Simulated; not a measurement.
The hassium ion Hs+, configuration [Rn] 5f14 6d4.5 7s2 7p0.5 (fractional occupations, a model configuration).

All-electron calculation, Dirac Kohn-Sham, PBEsol, spin-unpolarised, spherical densities, finite nucleus; open shells are shared between the two j in proportion to 2j + 1; Fermi nuclear charge, rms radius 5.97 fm (estimated from 0.836 A^(1/3) + 0.57 fm). Program: a radial shooting solver on a logarithmic mesh with Libxc functionals.

Energy parts (hartree):
part                        energy
total                  -42851.0220
kinetic                 58821.1130
electron-nucleus      -116467.9036
Hartree                 15438.2788
exchange-correlation     -642.5103

Orbitals (lengths in bohr, moments of r in powers of bohr; r(90%) holds 90 % of the orbital's charge):
1s1/2: occ. 2; eigenvalue (hartree) -6373.509; r(90%) 0.0199
2s1/2: occ. 2; eigenvalue (hartree) -1272.407; r(90%) 0.0695
2p1/2: occ. 2; eigenvalue (hartree) -1237.650; r(90%) 0.0590
2p3/2: occ. 4; eigenvalue (hartree) -913.2525; r(90%) 0.0759
3s1/2: occ. 2; eigenvalue (hartree) -337.4375; r(90%) 0.169
3p1/2: occ. 2; eigenvalue (hartree) -320.6155; r(90%) 0.161
3p3/2: occ. 4; eigenvalue (hartree) -242.8533; r(90%) 0.193
3d3/2: occ. 4; eigenvalue (hartree) -216.4126; r(90%) 0.171
3d5/2: occ. 6; eigenvalue (hartree) -202.5136; r(90%) 0.179
4s1/2: occ. 2; eigenvalue (hartree) -94.41729; r(90%) 0.351
4p1/2: occ. 2; eigenvalue (hartree) -86.29623; r(90%) 0.349
4p3/2: occ. 4; eigenvalue (hartree) -64.47360; r(90%) 0.407
4d3/2: occ. 4; eigenvalue (hartree) -51.76648; r(90%) 0.405
4d5/2: occ. 6; eigenvalue (hartree) -48.10677; r(90%) 0.421
4f5/2: occ. 6; eigenvalue (hartree) -31.38589; r(90%) 0.405
4f7/2: occ. 8; eigenvalue (hartree) -30.32623; r(90%) 0.412
5s1/2: occ. 2; eigenvalue (hartree) -23.70712; r(90%) 0.688
5p1/2: occ. 2; eigenvalue (hartree) -20.16070; r(90%) 0.707
5p3/2: occ. 4; eigenvalue (hartree) -14.10120; r(90%) 0.826
5d3/2: occ. 4; eigenvalue (hartree) -8.92499; r(90%) 0.899
5d5/2: occ. 6; eigenvalue (hartree) -8.05069; r(90%) 0.938
6s1/2: occ. 2; eigenvalue (hartree) -4.25152; r(90%) 1.45
6p1/2: occ. 2; eigenvalue (hartree) -3.05630; r(90%) 1.58
5f5/2: occ. 6; eigenvalue (hartree) -2.08321; r(90%) 1.21
6p3/2: occ. 4; eigenvalue (hartree) -1.92502; r(90%) 1.94
5f7/2: occ. 8; eigenvalue (hartree) -1.91791; r(90%) 1.24
6d3/2: occ. 1.8; eigenvalue (hartree) -0.62270; r(90%) 2.79
7s1/2: occ. 2; eigenvalue (hartree) -0.61471; r(90%) 3.69
6d5/2: occ. 2.7; eigenvalue (hartree) -0.54085; r(90%) 3.00
7p1/2: occ. 0.166667; eigenvalue (hartree) -0.37647; r(90%) 4.53
7p3/2: occ. 0.333333; eigenvalue (hartree) -0.26524; r(90%) 5.67

The highest occupied level is 7p3/2 at -7.217 eV. Summed over all electrons, <r^2> = 75.83 bohr^2, which gives a Langevin (diamagnetic) susceptibility term of -60.1 x 10^-6 cm^3/mol. The electron density at the nucleus is 2.456e+07 e/bohr^3. The density falls to 0.001 e/bohr^3 at r = 4.46 bohr.

Time and hardware: the run behind this took 0.28 s on one thread (processor not recorded).
